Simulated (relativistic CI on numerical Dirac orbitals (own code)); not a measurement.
## Sensitivity of the levels of Cm XVII to α and to the nuclear radius

These numbers are calculated, not measured: Dirac-Coulomb-Breit CI, separate exchange-only KLI orbitals for each configuration, derivatives by finite differences, unscaled Slater integrals, QED left out (own radial code, finite nucleus).

Configurations in the expansion (outside the closed core [Xe] 4f14): 5d10 6s2, 5d10 6s 6p, 5d10 6s 5f, 5d10 6s 6d, 5d9 6s2 5f, 5d10 5f2, 5d9 5f3. Double excitations out of closed p, d and f shells are left out; levels of such configurations are missing from the list, as are those of other unlisted configurations, and high levels can miss mixing partners.

With x = (α/α₀)² − 1 an excitation energy changes as ω = ω₀ + qx; K = 2q/ω₀ is the relative enhancement. Terms are leading LS components, so labels can repeat. The field-shift factor is F = δν/δ⟨r²⟩ for the transition from the lowest level.

Lowest level 5d10 6s2 1S_0.

```tsv
Level	ω₀ (cm⁻¹)	q (cm⁻¹)	F (GHz/fm²)
5d10 6s 6p 3P°_0	191565	54960	-1270
5d10 6s 6p 3P°_1	209454	62680	-1280
5d10 6s 5f 3F°_2	217704	423600	-1490
5d10 6s 5f 3F°_3	221314	425900	-1500
5d10 6s 5f 3F°_4	233589	436100	-1490
5d10 6s 5f 1F°_3	244355	441100	-1510
5d10 6s 6p 3P°_2	381487	335200	-1470
5d10 6s 6p 1P°_1	420367	320200	-1410
5d10 5f2 3H_4	446638	844300	-2980
5d10 5f2 3F_2	456665	845700	-2970
5d10 5f2 3H_5	460806	856500	-2970
5d10 5f2 1G_4	467350	856000	-2970
5d10 5f2 3F_3	467558	856400	-2970
```

At this charge transitions that keep the count of f electrons are usually good to a few per cent. Terms inside the open d or f shell come out 10 to 20 % too wide with unscaled integrals. Levels that differ in their count of f electrons can be misplaced by several ten thousand cm⁻¹, since the correlation energy of f electrons is missing or only estimated; rates across such gaps can be off by orders of magnitude.

Problem. Which transition from the lowest level has the largest |K|?

Solution. 5d10 6s 5f 3F°_2 at 217704 cm⁻¹, K = 3.89.
